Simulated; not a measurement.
The numbers below are computed, except where a source is named.
No4+, configuration [Rn] 5f12.

Level of theory: scalar-relativistic Kohn-Sham, PBE, spin-polarised, spherical densities, finite nucleus; open shells are filled with parallel spins first (spin-orbit coupling, left out, can overturn this in heavy ions); Fermi nuclear charge, rms radius 5.9 fm (estimated from 0.836 A^(1/3) + 0.57 fm) (a radial shooting solver on a logarithmic mesh with Libxc functionals).

Energy parts (hartree):
| part | energy |
|---|---|
| total | -36538.2308 |
| kinetic | 45153.3949 |
| electron-nucleus | -94348.3187 |
| Hartree | 13226.4741 |
| exchange-correlation | -569.7811 |

Orbitals (lengths in bohr, moments of r in powers of bohr; <r^-3> diverges for s and p1/2):
[
 {"orbital": "1s up", "occ.": "1", "eigenvalue (hartree)": "-5511.969", "<r^-3>": "-", "<1/r>": "149.8", "<r^2>": "0.0001927"},
 {"orbital": "1s down", "occ.": "1", "eigenvalue (hartree)": "-5511.969", "<r^-3>": "-", "<1/r>": "149.8", "<r^2>": "0.0001927"},
 {"orbital": "2s up", "occ.": "1", "eigenvalue (hartree)": "-1075.408", "<r^-3>": "-", "<1/r>": "35.39", "<r^2>": "0.002838"},
 {"orbital": "2s down", "occ.": "1", "eigenvalue (hartree)": "-1075.408", "<r^-3>": "-", "<1/r>": "35.39", "<r^2>": "0.002838"},
 {"orbital": "2p up", "occ.": "3", "eigenvalue (hartree)": "-856.5122", "<r^-3>": "74720", "<1/r>": "27.63", "<r^2>": "0.002706"},
 {"orbital": "2p down", "occ.": "3", "eigenvalue (hartree)": "-856.5117", "<r^-3>": "74720", "<1/r>": "27.63", "<r^2>": "0.002706"},
 {"orbital": "3s up", "occ.": "1", "eigenvalue (hartree)": "-281.4474", "<r^-3>": "-", "<1/r>": "12.89", "<r^2>": "0.01824"},
 {"orbital": "3s down", "occ.": "1", "eigenvalue (hartree)": "-281.4351", "<r^-3>": "-", "<1/r>": "12.89", "<r^2>": "0.01824"},
 {"orbital": "3p up", "occ.": "3", "eigenvalue (hartree)": "-222.0635", "<r^-3>": "18890", "<1/r>": "10.75", "<r^2>": "0.02052"},
 {"orbital": "3p down", "occ.": "3", "eigenvalue (hartree)": "-222.0502", "<r^-3>": "18890", "<1/r>": "10.75", "<r^2>": "0.02052"},
 {"orbital": "3d up", "occ.": "5", "eigenvalue (hartree)": "-178.5638", "<r^-3>": "1885", "<1/r>": "9.832", "<r^2>": "0.01727"},
 {"orbital": "3d down", "occ.": "5", "eigenvalue (hartree)": "-178.5533", "<r^-3>": "1885", "<1/r>": "9.832", "<r^2>": "0.01727"},
 {"orbital": "4s up", "occ.": "1", "eigenvalue (hartree)": "-77.07805", "<r^-3>": "-", "<1/r>": "5.651", "<r^2>": "0.08241"},
 {"orbital": "4s down", "occ.": "1", "eigenvalue (hartree)": "-77.07031", "<r^-3>": "-", "<1/r>": "5.651", "<r^2>": "0.08241"},
 {"orbital": "4p up", "occ.": "3", "eigenvalue (hartree)": "-57.76580", "<r^-3>": "5242", "<1/r>": "4.814", "<r^2>": "0.09938"},
 {"orbital": "4p down", "occ.": "3", "eigenvalue (hartree)": "-57.75949", "<r^-3>": "5241", "<1/r>": "4.814", "<r^2>": "0.09937"},
 {"orbital": "4d up", "occ.": "5", "eigenvalue (hartree)": "-41.18627", "<r^-3>": "486.3", "<1/r>": "4.337", "<r^2>": "0.1073"},
 {"orbital": "4d down", "occ.": "5", "eigenvalue (hartree)": "-41.17911", "<r^-3>": "486.3", "<1/r>": "4.337", "<r^2>": "0.1073"},
 {"orbital": "4f up", "occ.": "7", "eigenvalue (hartree)": "-24.64058", "<r^-3>": "112.8", "<1/r>": "3.997", "<r^2>": "0.1005"},
 {"orbital": "4f down", "occ.": "7", "eigenvalue (hartree)": "-24.62896", "<r^-3>": "112.7", "<1/r>": "3.997", "<r^2>": "0.1005"},
 {"orbital": "5s up", "occ.": "1", "eigenvalue (hartree)": "-19.23277", "<r^-3>": "-", "<1/r>": "2.628", "<r^2>": "0.3326"},
 {"orbital": "5s down", "occ.": "1", "eigenvalue (hartree)": "-19.19746", "<r^-3>": "-", "<1/r>": "2.630", "<r^2>": "0.3322"},
 {"orbital": "5p up", "occ.": "3", "eigenvalue (hartree)": "-13.00006", "<r^-3>": "1378", "<1/r>": "2.219", "<r^2>": "0.4320"},
 {"orbital": "5p down", "occ.": "3", "eigenvalue (hartree)": "-12.95569", "<r^-3>": "1381", "<1/r>": "2.222", "<r^2>": "0.4315"},
 {"orbital": "5d up", "occ.": "5", "eigenvalue (hartree)": "-7.25816", "<r^-3>": "108.4", "<1/r>": "1.872", "<r^2>": "0.5767"},
 {"orbital": "5d down", "occ.": "5", "eigenvalue (hartree)": "-7.20831", "<r^-3>": "108.6", "<1/r>": "1.873", "<r^2>": "0.5764"},
 {"orbital": "5f up", "occ.": "7", "eigenvalue (hartree)": "-2.00691", "<r^-3>": "14.59", "<1/r>": "1.353", "<r^2>": "1.124"},
 {"orbital": "5f down", "occ.": "5", "eigenvalue (hartree)": "-1.95954", "<r^-3>": "14.51", "<1/r>": "1.349", "<r^2>": "1.138"},
 {"orbital": "6s up", "occ.": "1", "eigenvalue (hartree)": "-4.07848", "<r^-3>": "-", "<1/r>": "1.133", "<r^2>": "1.544"},
 {"orbital": "6s down", "occ.": "1", "eigenvalue (hartree)": "-4.03885", "<r^-3>": "-", "<1/r>": "1.130", "<r^2>": "1.552"},
 {"orbital": "6p up", "occ.": "3", "eigenvalue (hartree)": "-2.56978", "<r^-3>": "229.5", "<1/r>": "0.8863", "<r^2>": "2.383"},
 {"orbital": "6p down", "occ.": "3", "eigenvalue (hartree)": "-2.54265", "<r^-3>": "226.1", "<1/r>": "0.8814", "<r^2>": "2.405"}
]

The highest occupied level is 5f down at -53.322 eV. Summed over all electrons, <r^2> = 43.63 bohr^2, which gives a Langevin (diamagnetic) susceptibility term of -34.6 x 10^-6 cm^3/mol. For comparison, the ionisation energy in NIST's Atomic Spectra Database is 60 eV (theoretical). In exact Kohn-Sham theory the highest level is minus the ionisation energy, but local and semilocal functionals leave it too shallow, through self-interaction and a potential that decays too fast; potentials with the right tail come closer.

Time and hardware: the calculation behind this took 0.4 s (wall time) on one thread (processor not recorded).
